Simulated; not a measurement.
Te12+, configuration [Kr] 4d4. Method: scalar-relativistic Kohn-Sham, LDA (Slater exchange, Perdew-Wang correlation), spin-polarised, spherical densities, finite nucleus; open shells are filled with parallel spins first (spin-orbit coupling, left out, can overturn this in heavy ions); Fermi nuclear charge, rms radius 4.7423 fm; computed with a radial shooting solver on a logarithmic mesh with Libxc functionals.

Normalised radial functions P(r) = r R(r), r in bohr:

r         3d down    4s up  4p down
0.003006   0.0001   0.1606   0.0087
0.003852   0.0003   0.1923   0.0134
0.004976   0.0006   0.2280   0.0210
0.006377   0.0012   0.2636   0.0322
0.008237   0.0024   0.2973   0.0496
0.01056    0.0048   0.3211   0.0747
0.01363    0.0097   0.3275   0.1121
0.01761    0.0192   0.3032   0.1645
0.02257    0.0367   0.2374   0.2317
0.02916    0.0700   0.1151   0.3167
0.03736    0.1277  -0.0562   0.4058
0.04826    0.2291  -0.2664   0.4841
0.06185    0.3871  -0.4511   0.5115
0.07989    0.6296  -0.5361   0.4414
0.1024     0.9448  -0.4274   0.2378
0.1322     1.3226  -0.0805  -0.1104
0.1695     1.6626   0.3913  -0.4948
0.2189     1.8659   0.7641  -0.7518
0.2805     1.8142   0.7228  -0.6618
0.3624     1.4830   0.1488  -0.1402
0.4643     0.9964  -0.6788   0.5994
0.5998     0.5116  -1.3013   1.2020
0.7686     0.1975  -1.3330   1.3120
0.9929     0.0499  -0.8874   0.9604
1.272      0.0082  -0.3947   0.4848
1.644      0.0007  -0.1043   0.1525
2.106      0.0000  -0.0160   0.0291
2.721      0.0000  -0.0011   0.0026

3d down: eigenvalue -805.93 eV, 0 radial nodes, <r> = 0.295 bohr, 90 % of the charge inside 0.463 bohr. 4s up: eigenvalue -392.41 eV, 3 radial nodes at r = 0.0347, 0.138, 0.380 bohr, <r> = 0.730 bohr, 90 % of the charge inside 1.04 bohr. 4p down: eigenvalue -334.31 eV, 2 radial nodes at r = 0.123, 0.381 bohr, <r> = 0.768 bohr, 90 % of the charge inside 1.11 bohr.

Timing: the run behind this took 0.12 s (wall time) on one thread (processor not recorded).
